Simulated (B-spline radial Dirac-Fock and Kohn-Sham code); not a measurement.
## Core-level shifts of thorium with charge state

Calculated with a radial B-spline solver, using multi-electron Dirac-Fock with separately optimised hole states, Breit and Lamb-shift corrections added in first order. Each ion is free and in its tabulated ground configuration. Electron correlation is not included.

Reference: Th⁵⁵⁺, [Ar] 3d10 4s2 4p5, with L1 (2s) 23574.6 eV, L2 (2p1/2) 22797.9 eV, M1 (3s) 8144.3 eV, M2 (3p1/2) 7803.1 eV, N2,3 (4p) 3538.5 eV. Shifts from it, in eV (a dash: the subshell is empty, belongs to an open shell averaged over j, or its hole state is left out as unreliable):

```csv
ion,configuration,L1 (2s),L2 (2p1/2),M1 (3s),M2 (3p1/2),"N2,3 (4p)"
Th⁵⁶⁺,[Ar] 3d10 4s2 4p4,+105.9,+107.5,+93.1,+93.5,+74.1
Th⁵⁷⁺,[Ar] 3d10 4s2 4p3,+212.7,–,+186.8,–,+148.6
Th⁵⁸⁺,[Ar] 3d10 4s2 4p2,+320.5,+325.2,+281.2,+282.4,+223.6
Th⁵⁹⁺,[Ar] 3d10 4s2 4p1,+429.1,+435.5,+376.3,+378.0,+299.1
```
